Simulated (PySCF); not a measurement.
**What settings do to a single point of [Lu(NH3)6]3+**

The sound run of [Lu(NH3)6]3+ (singlet in the valence; each metal's 4f electrons, 14 of them, lie in its core potential, out of spins and levels) uses PySCF 2.14.0, RKS B3LYP, Lu lcecp-1-SVP with ECP60, N def2-SVP, H def2-SVP; non-relativistic Hamiltonian with scalar-relativistic core potentials where named; density fitting; no spin-orbit coupling, grid (50, 194), threshold 1e-8 Eh and 55 cycles, at the relaxed geometry:

```xyz
25

Lu    0.0000    0.0000    0.0000
N     0.0233    0.0261    2.4786
H     0.8357    0.4972    2.9051
H    -0.7774    0.4992    2.9245
H     0.0276   -0.8985    2.9356
N    -0.0233   -0.0261   -2.4786
H     0.7774   -0.4992   -2.9245
H    -0.8357   -0.4972   -2.9051
H    -0.0276    0.8985   -2.9356
N     2.4784   -0.0015    0.0029
H     2.9171   -0.4730    0.8088
H     2.9269   -0.4602   -0.8046
H     2.9205    0.9304    0.0118
N    -0.0003    2.4781    0.0238
H     0.3811    2.9083    0.8803
H     0.5429    2.9341   -0.7253
H    -0.9284    2.9203   -0.0623
N    -2.4784    0.0015   -0.0029
H    -2.9269    0.4602    0.8046
H    -2.9171    0.4730   -0.8088
H    -2.9205   -0.9304   -0.0118
N     0.0003   -2.4781   -0.0238
H    -0.5429   -2.9341    0.7253
H    -0.3811   -2.9083   -0.8803
H     0.9284   -2.9203    0.0623
```

There Lu1 has a Mulliken charge of 1.06 e and the dipole about the centre of mass is 0.00 D. Each run below changes one thing and starts from free metal ions and neutral atoms unless it says otherwise; with 55 cycles, smearing, a level shift and second-order steps follow where DIIS fails, and their cycles count. Energy shifts count from the sound run. On f atoms grids over 110 angular points are at least (60, 302).

```tsv
change	outcome	cycles	energy shift (eV)	largest force component (eV/Å)	charge on Lu1 (e)	dipole about the centre of mass (D)
cycle limit 8	converged	8	0.0000	0.01	1.06	0.00
N6 put 0.5 Å from Lu1, limit 58 cycles	converged	21	624.80	3295.00	2.18	8.66
grid (30, 86)	converged	8	0.0972	0.04	1.05	0.00
all coordinates × 1.05	converged	8	1.17	1.68	1.10	0.00
```

How does the run with this change end: threshold 0.001?

outcome converged, cycles 5, energy shift (eV) 0.0000, largest force component (eV/Å) 0.01, charge on Lu1 (e) 1.06, dipole about the centre of mass (D) 0.00.

Unsound on purpose, so not properties of the compound: N6 put 0.5 Å from Lu1, limit 58 cycles.

Forces carry noise of the integration grid, about 0.01 to 0.03 eV/Å.

No frequency check is given that shows the relaxed geometry to be a minimum. An lcecp potential fixes the number of 4f electrons, so in runs with it no electron can move into or out of that shell.

Timing: 7 timed runs behind this (inputs of 25 atoms) needed 11 s to 2.7 min of wall time each (median 15 s), on 4 threads of Arm Neoverse V2. The hosts were shared with other jobs, which can slow a run.
